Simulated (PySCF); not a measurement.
Computed with PySCF 2.14.0 with PBE-D3(BJ)/def2-TZVP // B3LYP-D3(BJ)/def2-SVP. Gas-phase values, no solvent. One relaxed conformer stands for a flexible species; it need not be the lowest. Excitations are Tamm–Dancoff values on a coarser integration grid. The basis has no diffuse functions, so Rydberg states are missing or too high.

Reference species (SMILES): `c1cccc(c1)-c1ccccc1` (C–C–C–C torsion 37°) (neutral, multiplicity 1).

| Property | Result |
|---|---|
| S1 excitation (TDA) | 4.50 eV |
| T1 excitation (TDA) | 3.45 eV |

Changed species: `c1ccc(-c2ncccn2)cc1` (C–C–C–N torsion 180°) (2 ring CH replaced by N; the reference has parent ring).

Task: What does the change do to the S1 excitation (TDA) and T1 excitation (TDA)?

Result: the S1 excitation (TDA) drops by 1.16 eV, to 3.34 eV; the T1 excitation (TDA) drops by 0.31 eV, to 3.14 eV.
